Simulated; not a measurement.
The same bond dissociation along the group B, Ga, In.

Computed with an electronic-structure code on PBE0-D4/def2-TZVP structures; ΔE is electronic, products minus reactants. CCSD(T)/CBS adds triple-zeta CCSD(T) − MP2 to the extrapolated MP2 energy (def2 sets, frozen cores). This one scheme is used for every species. DFT in def2-TZVPP. B3LYP here is the variant with VWN-RPA as its local correlation; programs differ in this. Open shells (•) are unrestricted, without spin–orbit coupling. Elements past krypton have def2 core potentials. For Ga, In outer-core shells are correlated without core-valence functions, which leaves a few kJ/mol of doubt a bond. Scalar relativity is left out up to krypton. One conformer a species, not always the lowest.

```tsv
reaction	PBE-D4 (kcal/mol)	B3LYP-D4 (kcal/mol)	CCSD(T)/CBS(def2) (kcal/mol)
`COB(S)OC` → `CO[B]S`• + `C[O]`•	129.9	130.6	138.9
`C[O][Ga]([SH])[O]C` → `C[O][Ga][SH]`• + `C[O]`•	85.8	85.7	98.0
`C[O][In]([SH])[O]C` → `C[O][In][SH]`• + `C[O]`•	65.0	63.2	77.2
```

Largest T1 diagnostic: 0.021, for `C[O][In][SH]`•.

Wall times of runs on species here: PBE0-D4/def2-TZVP vibrational analysis (4 runs), 23 s to 2.4 min each. They ran on 2 to 4 threads of AMD EPYC 7R13 or AMD EPYC 9R45 (where recorded), plus one NVIDIA H100 GPU for one of the runs. Some shared hosts and GPUs; development build.
